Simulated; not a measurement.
Wavefunction ladder for C₄H₁₁InO₃ (`C[O][In]([OH])[O]C(C)C`)

```xyz
19

C    -2.795   -0.138   -2.408
O    -1.766    0.818   -2.330
In   -0.351    0.727   -0.957
O     1.024    2.148   -0.968
O    -0.362   -0.752    0.351
C     0.652   -0.834    1.333
C     0.621    0.366    2.261
C     2.019   -1.022    0.702
H    -2.419   -1.157   -2.561
H    -3.431   -0.148   -1.514
H    -3.429    0.114   -3.265
H     0.873    2.784   -1.672
H     0.411   -1.733    1.918
H    -0.376    0.491    2.689
H     0.889    1.279    1.715
H     1.336    0.255    3.081
H     2.788   -1.189    1.461
H     2.011   -1.880    0.026
H     2.305   -0.127    0.136
```

Total charge 0; spin multiplicity 1. Correlated methods include outer-core shells of In, which these sets cover unevenly. In: def2 effective core potential. Geometry: relaxed with PBE0-D4/def2-TZVP. It is one conformer, not always the lowest. Frozen core, restricted reference.

```json
{"basis": "def2-SVP", "HF (Eh)": "-571.38727", "MP2 corr.": "-1.22881", "CCSD corr.": "-1.29579", "(T)": "-0.03662", "CCSD(T) total": "-572.71968"}
{"basis": "def2-TZVPP", "HF (Eh)": "-571.85566", "MP2 corr.": "-1.71158", "CCSD corr.": "-1.74823", "(T)": "-0.06741", "CCSD(T) total": "-573.67130"}
{"basis": "def2-QZVPP", "HF (Eh)": "-571.87624", "MP2 corr.": "-2.00468", "CCSD corr.": "–", "(T)": "–", "CCSD(T) total": "–"}
```

Wall times of runs on this molecule (19 atoms): PBE0-D4/def2-QZVPP single point, 20 s; PBE0-D4/def2-TZVPP single point, 23 s; CCSD(T)/def2-SVP single point, 23 s; PBE0-D4/def2-SVP single point, 25 s; PBE0-D4/def2-TZVP relaxation, 35 s; CCSD(T)/def2-TZVPP single point, 41 s. They ran on one NVIDIA H100 GPU, with 4 threads (processor not recorded). Some GPUs were shared, and the program was a development build.
